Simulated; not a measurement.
`[CH3][AlH][SiH2][SbH2]` + `CCCF` → `CC[CH2][SbH2]` + `[CH3][AlH][SiH2]F`  (formal exchange of groups at the Sb–Si bond)

Computed with an electronic-structure code on PBE0-D4/def2-TZVP structures; ΔE is electronic, products minus reactants. CCSD(T)/CBS adds triple-zeta CCSD(T) − MP2 to the extrapolated MP2 energy (def2 sets, frozen cores). DFT in def2-TZVPP. B3LYP here is the variant with VWN-RPA as its local correlation; programs differ in this. def2 core potentials past Kr. For Sb outer-core shells are correlated without core-valence functions, which leaves a few kJ/mol of doubt a bond. Each species was taken in one conformer, which may not be the lowest.

```json
{"level": "PBE-D4", "ΔE (kcal/mol)": "-18.6", "difference from CCSD(T)/CBS": "7.4"}
{"level": "r2SCAN-D4", "ΔE (kcal/mol)": "-21.6", "difference from CCSD(T)/CBS": "4.4"}
{"level": "PBE0-D4", "ΔE (kcal/mol)": "-20.0", "difference from CCSD(T)/CBS": "6.0"}
{"level": "ωB97X-V", "ΔE (kcal/mol)": "-24.8", "difference from CCSD(T)/CBS": "1.2"}
{"level": "ωB97M-V", "ΔE (kcal/mol)": "-24.1", "difference from CCSD(T)/CBS": "1.9"}
{"level": "B2PLYP", "ΔE (kcal/mol)": "-26.9", "difference from CCSD(T)/CBS": "-0.9"}
{"level": "PBE", "ΔE (kcal/mol)": "-19.5", "difference from CCSD(T)/CBS": "6.5"}
{"level": "PBE0", "ΔE (kcal/mol)": "-20.8", "difference from CCSD(T)/CBS": "5.2"}
{"level": "B3LYP", "ΔE (kcal/mol)": "-26.2", "difference from CCSD(T)/CBS": "-0.2"}
{"level": "HF/def2-TZVPP", "ΔE (kcal/mol)": "-31.5", "difference from CCSD(T)/CBS": "-5.5"}
{"level": "MP2/def2-TZVPP", "ΔE (kcal/mol)": "-27.8", "difference from CCSD(T)/CBS": "-1.8"}
{"level": "SCS-MP2/def2-TZVPP", "ΔE (kcal/mol)": "-29.1", "difference from CCSD(T)/CBS": "-3.1"}
{"level": "CCSD/def2-TZVPP", "ΔE (kcal/mol)": "-27.4", "difference from CCSD(T)/CBS": "-1.4"}
{"level": "MP2/def2-QZVPP", "ΔE (kcal/mol)": "-28.1", "difference from CCSD(T)/CBS": "-2.1"}
{"level": "HF/CBS(def2)", "ΔE (kcal/mol)": "-32.5", "difference from CCSD(T)/CBS": "-6.5"}
{"level": "CCSD/CBS(def2)", "ΔE (kcal/mol)": "-27.4", "difference from CCSD(T)/CBS": "-1.4"}
{"level": "CCSD(T)/CBS", "ΔE (kcal/mol)": "-26.0", "difference from CCSD(T)/CBS": "0"}
```

Largest T1 diagnostic among the species: 0.014.

In def2-TZVPP, CCSD(T) changes the Hartree–Fock value by +5.5 kcal/mol (the triples alone add +1.4 kcal/mol) and MP2 changes it by +3.8 kcal/mol. From PBE to PBE0 (25 % exact exchange), in def2-TZVPP and without D4, ΔE moves by −1.3 kcal/mol. The D4 term adds +1.4 kcal/mol with B3LYP and +0.8 kcal/mol with PBE0; it sums over pairs of atoms, weighted by their polarisabilities, and B3LYP, whose exchange is more repulsive, gets the larger term.

CCSD(T)/CBS has its own doubt, a few kJ/mol and more with outer-core shells, so smaller differences from it don't rank the levels.

Wall times of runs on species here (10 to 13 atoms): PBE-D4/def2-TZVPP single point (4 runs), 1.7 to 3.4 s each; r2SCAN-D4/def2-TZVPP single point (4 runs), 2.6 to 6.5 s each; B97M-V/def2-TZVPP single point (3 runs), 4 to 13 s each; wB97M-V/def2-TZVPP single point (4 runs), 4.8 to 17 s each; PBE0-D4/def2-TZVP relaxation (4 runs), 10 to 34 s each; CCSD(T)/def2-TZVPP single point (4 runs), 36 s to 4.8 min each. They ran on 2 to 4 threads of various Arm Neoverse and Intel Xeon processors. The hosts were shared, and the program was a development build.
